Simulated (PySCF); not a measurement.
Isomers of C4H5FSi. Computed with PySCF 2.14.0, PBE0-D3(BJ)/def2-SVP geometry optimisation, gas phase. Energies are electronic, without zero-point or thermal terms, for one conformer each. No frequencies were run at this level. Point groups hold within 0.08 Å.

Task: Rank from lowest to highest electronic energy at this level (kJ/mol).
A. `FC1=CC=C[SiH2]1`
B. `[CH:1]#[C:2][SiH2:3]/[CH:4]=[CH:5]\[F:6]` with C2–Si3–C4–C5 179°

Result: A (0.0), B (124.6).

As drawn, the higher has a C≡C bond, which the lower lacks.

```tsv
SMILES	E (Eh)	E rel (kJ/mol)	dipole (D)	point group	A, B, C (MHz)
FC1=CC=C[SiH2]1	-544.03984	0.0	1.29	Cs	4823, 2819, 1817
C#C[SiH2]/C=C\F	-543.99237	124.6	1.68	–	11062, 1229, 1121
```

Task: How do the relative energies change in single points at B3LYP/pcSseg-2 (no added dispersion term) on the same geometries?

Result: 
```tsv
SMILES	PBE0-D3(BJ)/def2-SVP (kJ/mol)	B3LYP/pcSseg-2 (kJ/mol)	shift
FC1=CC=C[SiH2]1	0.0	0.0	0.0
C#C[SiH2]/C=C\F	124.6	77.3	-47.3
```

Each column counts from its own lowest isomer. The order is unchanged; the largest shift is 47.3 kJ/mol.

Wall-clock times with 11 atoms in the input: B3LYP/pcSseg-2 NMR shielding (2 runs), 37 to 45 s each; PBE0-D3(BJ)/def2-SVP geometry optimisation (2 runs), 37 to 76 s each. They ran on one thread of Arm Neoverse V1 or Arm Neoverse V2 (where recorded). This isn't a like-for-like benchmark. Some hosts were shared, so the times are rough.
